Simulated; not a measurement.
System: NO2, net charge 0, doublet state. 
Geometry from a B3LYP-D3(BJ)/def2-TZVP optimisation:
```
N
O 1 1.1906
O 1 1.1906 2 134.41
```
Charge 0, spin multiplicity 2.

Basis-set convergence of Hartree-Fock and MP2 correlation energies (hartree) with the program. Frozen core in correlated methods unless marked; unrestricted references for open shells; no spin-orbit coupling. No relativistic terms.

 The program attaches cautions to coupled-cluster runs of this state: large difference.

```csv
basis,functions,E(HF),"E(corr, MP2)"
aug-cc-pVDZ,69,-204.06673,-0.56621
aug-cc-pVTZ,138,(withheld),(withheld)
```

**Question.** Fill in the missing entries.

**Answer.** 
- aug-cc-pVTZ, E(HF): -204.11406
- aug-cc-pVTZ, E(corr, MP2): -0.68148
